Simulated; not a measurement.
Reactions of CH6BBrSi (`B[SiH2]CBr`).

Calculated with an electronic-structure code (gas phase, PBE0-D4/def2-TZVP geometries, no zero-point term in ΔE). CCSD(T)/CBS is the MP2 limit (def2-TZVPP, def2-QZVPP) plus CCSD(T) − MP2 in def2-TZVPP, frozen cores. This one scheme is used for every species, atoms too. DFT in def2-TZVPP. No spin–orbit coupling; open shells (•) take unrestricted orbitals. Spin–orbit coupling would lower the free atoms: a little for B, C, Si; clearly for Br. For Br outer-core shells are correlated without core-valence functions, so the limit isn't a true one: a few kJ/mol of doubt a bond, and 10 to 20 or more in all where bonds break to atoms. Scalar relativity is left out up to krypton. One conformer a species, not always the lowest. Close contacts that the SMILES don't draw, and that count in the energies: Br···B 2.32 Å in `BCBr`.

```tsv
reaction	MP2/CBS(def2) (kJ/mol)	CCSD/CBS(def2) (kJ/mol)	B2PLYP (kJ/mol)	HF/CBS(def2) (kJ/mol)
`B[SiH2]CBr` + H₂O → `O[SiH2]CBr` + BH₃	-118	-112	-118	-134
`B[SiH2]CBr` → `BCBr` + `[SiH2]`	198	185	179	181
`B[SiH2]CBr` → `B[SiH2]Br` + `[CH2]` (triplet)	328	306	310	161
`B[SiH2]CBr` + H–F → `B[SiH2]F` + `CBr`	-128	-135	-144	-166
`B[SiH2]CBr` → B• + Br• + C• + 6 H• + Si•	3186	3133	3132	2422
`B[SiH2]CBr` + `OBF` → `B[SiH2]OBF` + `CBr`	-89	-93	-96	-116
`B[SiH2]CBr` + H–F → `B[SiH2]CF` + HBr	72	56	46	33
`B[SiH2]CBr` + H₂O → `B[SiH2]O` + `CBr`	-84	-87	-96	-111
`B[SiH2]CBr` + ethanol → `B[SiH2]OCC` + `CBr`	-92	-94	-98	-111
`B[SiH2]CBr` + fluoromethane → `FC[SiH2]CBr` + BH₃	-6	0	-1	-1
```

Q: Give the CCSD(T)/CBS values in the same order. (Estimate.)

A: The calculation gave: -110, 185, 319, -130, 3169, -89, 59, -84, -91, -1 kJ/mol.

Largest T1 diagnostic: 0.014, for `[SiH2]`.

Wall times of runs on species here (2 to 14 atoms): PBE0-D4/def2-TZVPP single point (20 runs), 0.15 to 6 s each; PBE0-D4/def2-TZVP vibrational analysis (18 runs), 0.8 s to 3.8 min each. They ran on 2 to 4 threads of various AMD EPYC, Arm Neoverse and Intel Xeon processors (where recorded). Some hosts were shared, so the times are rough. The program was a development build.
